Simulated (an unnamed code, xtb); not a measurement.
# Ranking isomers of CH3FMgO

3 gas-phase structures of CH3FMgO, found in a search over its isomers (lower ones may exist). Each was relaxed with GFN2-xTB:

A. a singlet given by its coordinates
B. `O[CH2][Mg][F]`, a singlet
C. a singlet given by its coordinates

A (Å):

```json
{"atom": "C", "x (Å)": "-0.0926", "y (Å)": "0.7971", "z (Å)": "1.3292"}
{"atom": "F", "x (Å)": "0.3396", "y (Å)": "-2.1914", "z (Å)": "-0.5558"}
{"atom": "Mg", "x (Å)": "-0.0943", "y (Å)": "-2.0142", "z (Å)": "1.0946"}
{"atom": "O", "x (Å)": "-0.2720", "y (Å)": "-0.4601", "z (Å)": "1.8854"}
{"atom": "H", "x (Å)": "0.9372", "y (Å)": "0.9548", "z (Å)": "0.9837"}
{"atom": "H", "x (Å)": "-0.3076", "y (Å)": "1.5183", "z (Å)": "2.1285"}
{"atom": "H", "x (Å)": "-0.7809", "y (Å)": "0.9847", "z (Å)": "0.4951"}
```

Close contacts (Å): C1–O4 1.39, F2–Mg3 1.72, Mg3–O4 1.75, C1–H5 1.10, C1–H6 1.10, C1–H7 1.10.

C (Å):

```xyz
7

C    -0.9369   -0.6298    1.3060
F     1.0683   -0.8754    0.9769
Mg    0.8458    0.8683    0.7011
O    -1.0031    0.5693    1.1025
H    -1.1785   -1.3571    0.5207
H    -0.8414   -1.0338    2.3217
H     1.7018    2.0792    0.3268
```

Close contacts (Å): C1–Mg3 2.41, C1–O4 1.22, F2–Mg3 1.78, Mg3–O4 1.92, C1–H5 1.10, C1–H6 1.10, Mg3–H7 1.53.

Problem. Which do you expect lowest at r2SCAN-D4/def2-SVP, and how would the others follow?

Solution. Calculated order at r2SCAN-D4/def2-SVP: A (0.000), C (0.995), B (1.498) eV.

Energies above the lowest of each column, in eV; the last columns are at PBE0-D3(BJ)/def2-SVP geometries and were run for some of them only (a dash: not run or not comparable):

| structure | GFN2-xTB | HF/STO-3G | r2SCAN-D4/def2-SVP | PBE0-D3(BJ)/def2-SVP | CCSD(T)/def2-TZVP |
| --- | --- | --- | --- | --- | --- |
| A | 0.222 | 0.000 | 0.000 | 0.000 | 0.000 |
| C | 0.000 | 1.632 | 0.995 | 1.539 | 1.673 |
| B | 0.911 | 2.105 | 1.498 | – | – |

CCSD(T)/def2-TZVP puts A lowest of those it was run on; GFN2-xTB picks C. Some further structures that were screened fall inside this span and aren't listed. Flexible structures stand in one conformer each, not always the lowest. Frequencies (PBE0-D3(BJ)/def2-SVP) were run for A, C alone.

Programs: unnamed code, xtb 6.7.1.

Wall times with 7 atoms in the input: unnamed code (12 runs), 0.59 s to 2 min each. They ran on one thread of AMD EPYC (Zen 3). Each time covers all that its run computed. The hosts were shared, so the times are rough. The unnamed code was a development build.
